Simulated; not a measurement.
`C=NC(F)O[SiH3]` + `CC[AsH]C` → `C[AsH]C[SiH3]` + `C=NC(F)OC`  (formal exchange of groups at the Si–O bond)

Program: an electronic-structure code. Geometries: PBE0-D4/def2-TZVP. ΔE: electronic, gas phase. CCSD(T)/CBS adds triple-zeta CCSD(T) − MP2 to the extrapolated MP2 energy (def2 sets, frozen cores). Functionals use def2-TZVPP. For As outer-core shells are correlated without core-valence functions, which leaves a few kJ/mol of doubt a bond. Scalar relativity is left out up to krypton. Each species was taken in one conformer, which may not be the lowest.

CCSD(T)/CBS gives +132.2 kJ/mol.

(1) Another level gave +127.7 kJ/mol. Which?
A. PBE-D4/def2-TZVPP
B. MP2/def2-TZVPP
C. PBE0-D4/def2-TZVPP
D. r2SCAN/def2-TZVPP

Largest T1 diagnostic among the species: 0.013.

Results:

(1) D. r2SCAN 127.7, PBE-D4 119.4, MP2/def2-TZVPP 135.7, PBE0-D4 123.5 kJ/mol.

From PBE to PBE0 (25 % exact exchange), in def2-TZVPP and without D4, ΔE moves by +4.2 kJ/mol.

CCSD(T)/CBS has its own doubt, a few kJ/mol and more with outer-core shells, so smaller differences from it don't rank the levels.

Wall-clock times of runs on species here (12 to 13 atoms): PBE-D4/def2-TZVPP single point (4 runs), 2.8 to 4.3 s each; CCSD(T)/def2-TZVPP single point (4 runs), 2.6 to 6.1 min each. They ran on 4 threads of various AMD EPYC, Arm Neoverse and Intel Xeon processors. The hosts were shared, so the times are rough. The program was a development build.
